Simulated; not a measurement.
Reactions of CH₃FOZn, SMILES `FC[O][ZnH]`.

Calculated with an electronic-structure code (gas phase, PBE0-D4/def2-TZVP geometries, no zero-point term in ΔE). CBS: MP2 limit from def2 TZ/QZ plus the TZ coupled-cluster correction, frozen cores. This one scheme is used for every species, atoms too. DFT in def2-TZVPP. Open shells (•) are unrestricted, without spin–orbit coupling. Spin–orbit coupling would lower the free atoms: a little for C, F, O. Scalar relativity is left out up to krypton. One conformer a species, not always the lowest.

| reaction | B2PLYP (kJ/mol) | ωB97X-V (kJ/mol) | PBE-D4 (kJ/mol) | MP2/CBS(def2) (kJ/mol) | CCSD(T)/CBS(def2) (kJ/mol) |
| --- | --- | --- | --- | --- | --- |
| `FC[O][ZnH]` → C• + F• + 3 H• + O• + Zn (atom) | 2218 | 2266 | 2307 | 2323 | 2250 |
| `FC[O][ZnH]` + NH₃ → `NC[O][ZnH]` + H–F | 26 | 29 | 19 | 10 | 18 |
| `FC[O][ZnH]` → `C[O][Zn][F]` | -72 | -64 | -63 | -90 | -81 |
| `FC[O][ZnH]` + `C[SiH2]O` → `C[SiH2][O][ZnH]` + `OCF` | -12 | -10 | -9 | -14 | -12 |
| `FC[O][ZnH]` → `O[CH2][Zn][F]` | -22 | -14 | -29 | -37 | -28 |
| `FC[O][ZnH]` + CH₃SH → `C[S][ZnH]` + `OCF` | -17 | -17 | -26 | -24 | -20 |
| `FC[O][ZnH]` + H₂ → `C[O][ZnH]` + H–F | -34 | -26 | -30 | -46 | -40 |
| `FC[O][ZnH]` + CH₃NH₂ → `C[NH][ZnH]` + `OCF` | 52 | 54 | 46 | 48 | 53 |
| `FC[O][ZnH]` + `BNC` → `B[N](C)[ZnH]` + `OCF` | 49 | 51 | 43 | 43 | 46 |
| `FC[O][ZnH]` + `NCF` → `FC[NH][ZnH]` + `OCF` | 46 | 47 | 41 | 42 | 45 |

Largest T1 diagnostic: 0.017, for `C[O][Zn][F]`.

Wall-clock times of runs on species here (2 to 10 atoms): PBE-D4/def2-TZVPP single point (19 runs), 0.1 to 8 s each on 2 to 4 threads; PBE0-D4/def2-TZVP vibrational analysis (14 runs), 0.15 s to 2.3 min each on 2 to 4 threads, plus one NVIDIA H100 GPU for one of the runs. They ran on various AMD EPYC, Arm Neoverse and Intel Xeon processors (where recorded). Some hosts and some GPUs were shared, so the times are rough. The program was a development build.
